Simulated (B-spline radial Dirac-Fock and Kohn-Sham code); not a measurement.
## Auger parameter of thorium: the L3 level and its strongest L3-MM line

The computed values come from an atomic code on a B-spline grid: multi-electron Dirac-Fock with separately optimised hole states, Breit and Lamb-shift corrections added in first order. The modified Auger parameter α′ is the binding energy plus the kinetic energy of the Auger electron; it does not depend on the energy zero. For free ions it tends to fall with charge, since less charge screens the final holes.

| species | configuration | binding 2p3/2 (eV) | Auger line | kinetic (eV) | α′ (eV) |
| --- | --- | --- | --- | --- | --- |
| Th | [Rn] 6d2 7s2 | 16308.7 | M4M5 J=4 | 9358.6 | 25667.3 |
| Th | [Rn] 6d2 7s1 7p1 | 16309.9 | M4M5 J=4 | 9357.4 | 25667.3 |
| Th | [Rn] 6d3 7s1 | 16307.1 | M4M5 J=4 | 9360.7 | 25667.8 |
| Th⁺ | [Rn] 6d1 7s2 | 16317.2 | M4M5 J=4 | 9348.6 | 25665.7 |
| Th⁺ | [Rn] 5f1 6d1 7s1 | 16310.1 | M4M5 J=4 | 9357.6 | 25667.8 |
| Th⁺ (Watson 2.4 Å) | [Rn] 6d1 7s2 | 16311.6 | M4M5 J=4 | 9354.4 | 25666.0 |
| Th²⁺ | [Rn] 5f1 6d1 | 16317.5 | M4M5 J=4 | 9349.3 | 25666.8 |
| Th²⁺ (Watson 3 Å) | [Rn] 5f1 6d1 | 16307.9 | M4M5 J=4 | 9358.9 | 25666.8 |
| Th³⁺ | [Rn] 5f1 | 16327.6 | M4M5 J=4 | 9337.9 | 25665.5 |
| Th³⁺ (Watson 1.6 Å) | [Rn] 5f1 | 16301.9 | M4M5 J=4 | 9364.7 | 25666.6 |
| Th⁴⁺ | [Xe] 4f14 5d10 6s2 6p6 | 16344.4 | M4M5 J=4 | 9318.5 | 25662.8 |
| Th⁴⁺ (Watson 2.2 Å) | [Xe] 4f14 5d10 6s2 6p6 | 16318.2 | M4M5 J=4 | 9344.7 | 25662.8 |
| Th⁴⁺ (Watson 2.4 Å) | [Xe] 4f14 5d10 6s2 6p6 | 16320.4 | M4M5 J=4 | 9342.5 | 25662.8 |
| Th⁵⁺ | [Xe] 4f14 5d10 6s2 6p5 | 16359.5 | M4M5 J=4 | 9302.6 | 25662.1 |
| Th⁶⁺ | [Xe] 4f14 5d10 6s2 6p4 | 16375.3 | M4M5 J=4 | 9286.1 | 25661.5 |
| Th⁷⁺ | [Xe] 4f14 5d10 6s2 6p3 | 16391.9 | M4M5 J=4 | 9269.0 | 25660.9 |

Time and hardware: 3 of the runs behind this took 57 to 82 s of wall time each, on one thread of Arm Neoverse V1 or Intel Xeon Platinum 8375C (Ice Lake). The hosts were shared with other jobs.
